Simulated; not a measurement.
Correlation energies from several functionals, in hartree. Species: Mt4+ [Rn] 5f14 6d5; Mo+ [Kr] 4d5; As3+ [Ar] 3d10 4s2; Lu2+ [Xe] 4f14 6s1. Method: non-relativistic Kohn-Sham, exchange-only PBE, spin-polarised, spherical densities, point nucleus; computed with a radial shooting solver on a logarithmic mesh with Libxc functionals. Every spin shell is full or empty, so the densities are truly spherical. Functionals are evaluated on that one density, not self-consistently.

functional     Mt4+      Mo+     As3+     Lu2+
PW92        -11.599  -3.7951  -2.8158  -7.1375
VWN5        -11.644  -3.8127  -2.8290  -7.1675
PZ          -11.609  -3.7879  -2.8126  -7.1411
Wigner      -5.6417  -2.0728  -1.6098  -3.7150
Chachiyo    -11.483  -3.7392  -2.7757  -7.0571
PBE         -7.0126  -2.0702  -1.4754  -4.1381
PBEsol      -7.7914  -2.3547  -1.6910  -4.6452
PW91        -7.4999  -2.2435  -1.6074  -4.4496
OP (B88)    -5.8264  -1.9286  -1.4454  -3.6524
TPSS        -7.0050  -2.0692  -1.4796  -4.1361
revTPSS     -7.0489  -2.0959  -1.5009  -4.1720
SCAN        -7.0530  -2.0698  -1.4884  -4.1999
r2SCAN      -7.0511  -2.0847  -1.4990  -4.2172
B95         -8.8019  -2.4967  -1.7970  -5.1464

Timing: 4 timed runs behind this needed 0.24 to 0.49 s of wall time each, on one thread (processor not recorded).
